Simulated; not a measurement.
The gradient vanishes at this geometry of C3H7Al2 (charge +1).

```xyz
12

C     -1.3692     1.1067    -0.3884
C      1.9113    -1.5655     0.6885
Al     0.7115     1.1385     0.0589
C      0.9177    -0.7475     0.3054
Al    -0.8972    -0.9656    -0.2592
H     -2.3403     0.7269    -0.0244
H     -1.3274     2.0518     0.1817
H     -1.5550     1.4095    -1.4255
H      1.7937    -2.6464     0.7491
H      2.8990    -1.2013     0.9676
H      1.3183     2.5752    -0.0470
H     -2.0833    -1.8736    -0.7199
```
Charge +1, spin multiplicity 1.

Task: Is this stationary point a minimum or a saddle point for PBE0-D3(BJ)/def2-TZVP, restricted? Give the evidence from the Hessian.

Result: Minimum. Harmonic wavenumbers (cm⁻¹): 70, 82, 208, 225, 273, 305, 351, 419, 476, 493, 536, 552, 617, 635, 662, 679, 1095, 1104, 1297, 1394, 1423, 1466, 1645, 2018, 2023, 2979, 3016, 3092, 3112, 3189. The finite-difference Hessian keeps the D3 coordination weights fixed. Another start of this set ends 10.0 kcal/mol lower at this level (bonds 1 Al–Al, 4 Al–C, 4 Al–H, 2 C–C, 4 C–H; C1).
